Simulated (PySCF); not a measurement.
## How methods differ on the ionisation energy of Sg(89+)

Sg(89+) [Ne] 3s2 3p5 (2P) → Sg(90+) [Ne] 3s2 3p4 (3P), as a difference of total energies. All numbers are calculated (PySCF 2.14, the spin-free X2C one-electron Hamiltonian (Gaussian nucleus), in an even-tempered Gaussian basis (16 s from 36 bohr⁻², ratio 2.5; 13 p from 46 bohr⁻², ratio 2.5; 4 d from 180 bohr⁻², ratio 2.7; 4 f from 270 bohr⁻², ratio 2.7)). Correlated levels: outer shells: 1s2 frozen; virtual orbitals above 40 to 60 times the deepest correlated orbital energy dropped. The calculations carry no spin-orbit coupling.

```json
{"method": "UHF", "ionisation energy (eV)": "14393.3"}
{"method": "MP2 (outer shells)", "ionisation energy (eV)": "14394.8"}
{"method": "SCS-MP2 (outer shells)", "ionisation energy (eV)": "14394.7"}
{"method": "CCSD (outer shells)", "ionisation energy (eV)": "14394.8"}
{"method": "CCSD(T) (outer shells)", "ionisation energy (eV)": "14394.8"}
```

Spin-orbit coupling is strong in these open shells (close to jj coupling). The scalar numbers leave it out and a first-order estimate fails, so it can dominate the gap to the real levels.

Breit and QED terms and the two-electron picture change are absent.

For comparison: 13800 ± 300 eV (theoretical estimate listed by NIST; NIST Atomic Spectra Database, ionization energies).
